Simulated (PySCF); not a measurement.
Isomers of C7H13OPS, mass 176.042 u with the commonest isotopes. The calculation used PBE0/pcSseg-1 in PySCF (dipole) on a GFN2-xTB geometry, gas phase. One conformer each, none proved a minimum here; rigid rotors.

Question: Order these by rotational constant C, largest first.
A. `[CH3:1][CH2:2][C:3]1=[C:4]([O:5][CH3:6])[P@H:7](=[S:8])[CH2:9][CH2:10]1` with C1–C2–C3–C4 -115°, C3–C4–O5–C6 -175°, C3–C4–P7–S8 134°, C4–P7–C9–C10 -20°, P7–C9–C10–C3 25°, C2–C3–C10–C9 163°
B. `[CH3:1][O:2][C:3]1=[C:4]([CH3:5])[CH2:6][P@@:7]([CH3:8])(=[S:9])[CH2:10]1` with C1–O2–C3–C4 -159°, C3–C4–C6–P7 18°, C4–C6–P7–C8 81°, C6–P7–C10–C3 23°, O2–C3–C10–P7 161°
C. `[CH3:1][C:2](=[O:3])[CH2:4][P:5]1[CH2:6][CH2:7][S:8][CH2:9][CH2:10]1` with C1–C2–C4–P5 -77°, C2–C4–P5–C6 -169°, C4–P5–C6–C7 164°, P5–C6–C7–S8 -73°, C6–C7–S8–C9 62°, C7–S8–C9–C10 -62°

Answer: B (539.8 MHz), A (511.0 MHz), C (474.8 MHz).

Question: Order these by out-of-plane moment Σ m c² = (Ia + Ib − Ic)/2, largest first.
A. `[CH3:1][CH2:2][C:3]1=[C:4]([O:5][CH3:6])[P@H:7](=[S:8])[CH2:9][CH2:10]1` with C1–C2–C3–C4 -115°, C3–C4–O5–C6 -175°, C3–C4–P7–S8 134°, C4–P7–C9–C10 -20°, P7–C9–C10–C3 25°, C2–C3–C10–C9 163°
B. `[CH3:1][O:2][C:3]1=[C:4]([CH3:5])[CH2:6][P@@:7]([CH3:8])(=[S:9])[CH2:10]1` with C1–O2–C3–C4 -159°, C3–C4–C6–P7 18°, C4–C6–P7–C8 81°, C6–P7–C10–C3 23°, O2–C3–C10–P7 161°
C. `[CH3:1][C:2](=[O:3])[CH2:4][P:5]1[CH2:6][CH2:7][S:8][CH2:9][CH2:10]1` with C1–C2–C4–P5 -77°, C2–C4–P5–C6 -169°, C4–P5–C6–C7 164°, P5–C6–C7–S8 -73°, C6–C7–S8–C9 62°, C7–S8–C9–C10 -62°
D. `[CH3:1][S:2][CH2:3][P@@:4]1(=[O:5])[CH:6]=[C:7]1[CH:8]([CH3:9])[CH3:10]` with C1–S2–C3–P4 -51°, S2–C3–P4–O5 -49°, C6–C7–C8–C9 116°

Answer: D (102.76 u·Å²), B (90.18 u·Å²), C (60.37 u·Å²), A (30.61 u·Å²).

Question: Order these by rotational constant A, largest first.
A. `[CH3:1][C:2](=[O:3])[CH2:4][P:5]1[CH2:6][CH2:7][S:8][CH2:9][CH2:10]1` with C1–C2–C4–P5 -77°, C2–C4–P5–C6 -169°, C4–P5–C6–C7 164°, P5–C6–C7–S8 -73°, C6–C7–S8–C9 62°, C7–S8–C9–C10 -62°
B. `[CH3:1][O:2][C:3]1=[C:4]([CH3:5])[CH2:6][P@@:7]([CH3:8])(=[S:9])[CH2:10]1` with C1–O2–C3–C4 -159°, C3–C4–C6–P7 18°, C4–C6–P7–C8 81°, C6–P7–C10–C3 23°, O2–C3–C10–P7 161°
C. `[CH3:1][S:2][CH2:3][P@@:4]1(=[O:5])[CH:6]=[C:7]1[CH:8]([CH3:9])[CH3:10]` with C1–S2–C3–P4 -51°, S2–C3–P4–O5 -49°, C6–C7–C8–C9 116°

Answer: A (2225 MHz), C (2049 MHz), B (1583 MHz).

```
                  SMILES  point group  Ia (u·Å²)  Ib (u·Å²)  Ic (u·Å²)      κ  μa (D)  μb (D)  μc (D)
COC1=C(C)C[P@@](C)(=S)C1           C1     319.16     797.41     936.20  -0.82    4.12    0.13    1.59
         CC(=O)CP1CCSCC1           C1     227.12     957.97    1064.36  -0.94    0.27    2.73    0.84
  CSC[P@@]1(=O)C=C1C(C)C           C1     246.70    1026.24    1067.42  -0.98    3.22    1.76    3.35
  CCC1=C(OC)[P@H](=S)CC1           C1     313.26     737.03     989.07  -0.68    3.58    0.67    1.22
```

Run times: 4 timed runs behind this (PBE0/pcSseg-1 NMR shielding; inputs of 23 atoms) took 64 s to 3.3 min of wall time each, on one thread of Arm Neoverse V1 (where recorded). Some hosts were shared with other jobs.
